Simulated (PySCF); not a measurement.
A species of formula C5H4O2S has this rotational fingerprint, computed with PySCF 2.14.0, PBE0-D3(BJ)/def2-SVP geometry optimisation, gas phase:

* Rotational constants: A = 6561, B = 884.3, C = 779.3 MHz
* Dipole components: |μa| = 4.20 D, |μb| = 1.00 D, |μc| = 0.00 D
* Inertial defect: 0.00 u·Å²
* κ: -0.96

Task: Which candidate fits, each taken in the one conformer that was computed?
A. `[OH:1][c:2]1[cH:3][cH:4][c:5]([CH:6]=[S:7])[o:8]1` with H–O1–C2–C3 180°, C4–C5–C6–S7 0°
B. `[O:1]=[c:2]1[cH:3][cH:4][s:5][c:6]([OH:7])[cH:8]1` with S5–C6–O7–H 180°
C. `[O:1]=[CH:2][O:3][c:4]1[cH:5][cH:6][cH:7][s:8]1` with O1–C2–O3–C4 0°, C2–O3–C4–C5 -1°

Result: A. It is Oc1ccc(C=S)o1, a near-prolate asymmetric top, point group Cs. The candidates at the same level (rigid rotor, commonest isotopes):

```
       SMILES  A (MHz)  B (MHz)  C (MHz)  μa (D)  μb (D)  μc (D)  Δ (u·Å²)  point group                        rotor
O=c1ccsc(O)c1     2920     1612     1039    3.07    0.30    0.00      0.00           Cs               asymmetric top
  O=COc1cccs1     4244     1285    986.2    0.81    0.73    0.00     -0.01           Cs               asymmetric top
Oc1ccc(C=S)o1     6561    884.3    779.3    4.20    1.00    0.00      0.00           Cs  near-prolate asymmetric top
```

`O=c1ccsc(O)c1` has B 82 % too high; `O=COc1cccs1` has B 45 % too high. In the right answer the mirror of this Cs structure is the ab plane, so μc vanishes by symmetry. No structure here is proved a minimum.

Time and hardware: 3 timed runs behind this (PBE0-D3(BJ)/def2-SVP geometry optimisation; inputs of 12 atoms) took 45 to 60 s of wall time each, on one thread of Arm Neoverse V1 (where recorded). Some hosts were shared, so the times are rough.
